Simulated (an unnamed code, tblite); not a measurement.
Cost and result up the ladder for Co tetrapyrazinoporphyrazine (C24H8CoN16) (49 atoms). Charge 0, multiplicity 2. Geometry: PBE-D4/def2-SVP.

Cartesian coordinates in Å:
```
C -2.193 -6.039 -0.140
C -3.223 -5.516 0.690
N -3.280 -4.233 1.072
C -2.269 -3.498 0.593
C -1.248 -4.015 -0.230
N -1.184 -5.296 -0.616
C -0.351 -2.900 -0.534
N 0.718 -3.040 -1.291
C 1.516 -2.025 -1.557
N 1.399 -0.709 -1.125
C 2.468 0.005 -1.652
N 2.746 1.284 -1.494
C 1.982 2.074 -0.768
N 0.821 1.745 -0.078
C 0.356 2.899 0.541
N -0.716 3.039 1.295
C -1.515 2.025 1.558
N -1.397 0.708 1.129
C -2.466 -0.006 1.655
N -2.742 -1.285 1.500
C -1.977 -2.076 0.776
N -0.817 -1.747 0.086
C -3.306 0.887 2.453
N -4.430 0.625 3.133
C -4.932 1.703 3.751
C -4.330 2.990 3.688
N -3.205 3.244 3.006
C -2.709 2.162 2.391
C 1.254 4.013 0.238
N 1.189 5.295 0.623
C 2.196 6.037 0.144
C 3.226 5.515 -0.685
N 3.285 4.231 -1.065
C 2.275 3.495 -0.583
C 3.304 -0.886 -2.455
N 4.425 -0.623 -3.140
C 4.923 -1.700 -3.764
C 4.320 -2.986 -3.703
N 3.198 -3.242 -3.016
C 2.706 -2.161 -2.395
H -2.205 -7.107 -0.418
H -4.026 -6.184 1.048
H -5.860 1.563 4.332
H -4.796 3.837 4.222
H 2.208 7.106 0.420
H 4.028 6.183 -1.046
H 5.849 -1.558 -4.349
H 4.783 -3.832 -4.241
Co 0.002 -0.001 0.003
```

The unnamed code on 4 threads of AMD EPYC 7R13 on a shared host and a share (37 GiB) of an NVIDIA H100 80GB HBM3; xTB runs through tblite. Times are rough, summed over both states, and most runs start from the orbitals of an earlier one. PBE0-D4/def2-TZVP serves as the yardstick here, not as an exact answer. The other state is a triplet, and no other spin of it was run.

The xTB rows come from tblite. Single mean-field runs in def2-TZVP are fitted with def2-universal-jkfit. HOMO above LUMO, or a gap near zero within one spin, warns that the state may not be the lowest or that an electron is smeared out.

At PBE0-D4/def2-TZVP the highest occupied level of the doublet has α spin (-6.18 eV), and emptying it gives a singlet, which wasn't run; the ionisation energy to the triplet shown is then probably not the lowest one.

Raw xTB energies of ions are shifted by several eV, and xTB has no spin-polarisation term.

| level | functions | vertical IE (eV) | difference from PBE0-D4/def2-TZVP (eV) | remarks |
| --- | --- | --- | --- | --- |
| PBE-D4/def2-TZVP (with forces) | 1333 | 7.34 | 0.15 | gap within one spin near zero (+1 triplet) |
| PBE0-D4/def2-TZVP (with forces) | 1333 | 7.20 | 0.00 | – |
| GFN1-xTB | 185 | 12.75 | 5.55 | – |
| r2SCAN-D4/def2-TZVP | 1333 | 7.26 | 0.06 | – |
| GFN2-xTB | 177 | 11.73 | 4.53 | – |

(1) Estimate how long each takes.

## Answers

(1) r2SCAN-D4/def2-TZVP 47 s; PBE-D4/def2-TZVP (with forces) 49 s; PBE0-D4/def2-TZVP (with forces) 1.7 min. On shared hardware such times vary by a factor of up to 3.
